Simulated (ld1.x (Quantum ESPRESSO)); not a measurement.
# An odd input for ld1.x (Quantum ESPRESSO) 7.5 (promethium)

Command:

```bash
ld1.x < Pm.in > Pm.out
```

Input:

```
&input
   title='Pm', zed=61., rel=1, dft='PZ', iswitch=3,
   config='[Xe] 4f5 5d0 6s2 6p0',
   nld=4, rlderiv=4.55, eminld=-5.0, emaxld=5.0, deld=0.02
 /
 &inputp
   pseudotype=3, tm=.true., lloc=-1, rcloc=0.05,
   nlcc=.false.,
   which_augfun='PSQ', rmatch_augfun_nc=.true.,
   file_pseudopw='Pm.UPF', file_wfcaegen='ae.wfc', file_wfcncgen='nc.wfc', file_beta='beta', file_chi='chi', file_wfcusgen='us.wfc'
 /
8
5S  1  0   2.00   0.00  1.85  2.05  0.0
6S  2  0   2.00   0.00  1.85  2.05  0.0
5P  2  1   6.00   0.00  2.30  2.75  0.0
6P  3  1   0.00   0.00  2.30  2.75  0.0
5D  3  2   0.00   0.00  3.05  4.20  0.0
5D  3  2   0.00   1.05  3.05  4.20  0.0
4F  4  3   5.00   0.00  1.50  1.65  0.0
4F  4  3   0.00   0.30  1.50  1.65  0.0
 &test
   configts(1)='4f5 5s2 5p6 5d0 6s2 6p0'
 /
```

This is an input that runs to its end, with one change: rcloc set to 0.05 bohr. The unchanged file is no sound one. Note: ghost state, extra bound levels that the all-electron valence spectrum of the same l lacks: s at -16.5 eV (p not tested). A true bound ghost makes a file unfit for plane-wave use. Its overlap operator is not positive definite in a basis up to 400 Ry (lowest eigenvalue p -0.35), so the file is unfit for use: the generalised eigenproblem breaks down once the basis is large enough, and its test numbers describe a broken file.

**Question.** How does the run end?

**Answer.** The program stops during the generation: "compute_potps: problems with find_qi". Messages: qmax not found.

```
     Etot =  -20027.035122 Ry,  -10013.517561 Ha, -272481.694040 eV

     Ekin =   21357.005466 Ry,   10678.502733 Ha,  290576.862400 eV
     Encl =  -48710.911767 Ry,  -24355.455883 Ha, -662745.717237 eV
     Eh   =    7769.976884 Ry,    3884.988442 Ha,  105715.921057 eV
     Exc  =    -443.105706 Ry,    -221.552853 Ha,   -6028.760260 eV

     normalization and overlap integrals

     s(1S/1S) =  1.000000  <r> =   0.0232  <r2> =    0.0007  r(max) =   0.0148
     s(2S/2S) =  1.000000  <r> =   0.0990  <r2> =    0.0116  r(max) =   0.0843
     s(2P/2P) =  1.000000  <r> =   0.0871  <r2> =    0.0093  r(max) =   0.0673
     s(3S/3S) =  1.000000  <r> =   0.2608  <r2> =    0.0777  r(max) =   0.2379
     s(3P/3P) =  1.000000  <r> =   0.2590  <r2> =    0.0777  r(max) =   0.2350
     s(4S/4S) =  1.000000  <r> =   0.5932  <r2> =    0.3972  r(max) =   0.5497
     s(4P/4P) =  1.000000  <r> =   0.6281  <r2> =    0.4489  r(max) =   0.5779
     s(3D/3D) =  1.000000  <r> =   0.2363  <r2> =    0.0657  r(max) =   0.1924
     s(5S/5S) =  1.000000  <r> =   1.4390  <r2> =    2.3323  r(max) =   1.2861
     s(5P/5P) =  1.000000  <r> =   1.6959  <r2> =    3.2761  r(max) =   1.4574
     s(4D/4D) =  1.000000  <r> =   0.6886  <r2> =    0.5507  r(max) =   0.6000
     s(4F/4F) =  1.000001  <r> =   1.0669  <r2> =    1.6221  r(max) =   0.6387
     s(5D/5D) =  1.000000  <r> =   3.2823  <r2> =   13.4307  r(max) =   2.2292
     s(6S/6S) =  1.000000  <r> =   4.3151  <r2> =   21.1542  r(max) =   3.6753
     s(6P/6P) =  1.000000  <r> =   5.9922  <r2> =   41.1834  r(max) =   5.0235

     ------------------------ End of All-electron run ------------------------

     --------------------- Generating US pseudopotential ---------------------

      Generating local potential from pseudized AE potential:
      Matching radius rcloc =   0.0500
     Message from routine find_qi:
     qmax not found

 %%%%%%%%%%%%%%%%%%%%%%%%%%%%%%%%%%%%%%%%%%%%%%%%%%%%%%%%%%%%%%%%%%%%%%%%%%%%%%
     Error in routine compute_potps (1):
     problems with find_qi
 %%%%%%%%%%%%%%%%%%%%%%%%%%%%%%%%%%%%%%%%%%%%%%%%%%%%%%%%%%%%%%%%%%%%%%%%%%%%%%

     stopping ...
```

Of two timed runs behind this (1 unconverged or failed), the shorter lasted 0.77 s of wall time and the longer 3.8 s, on one thread (processor not recorded).
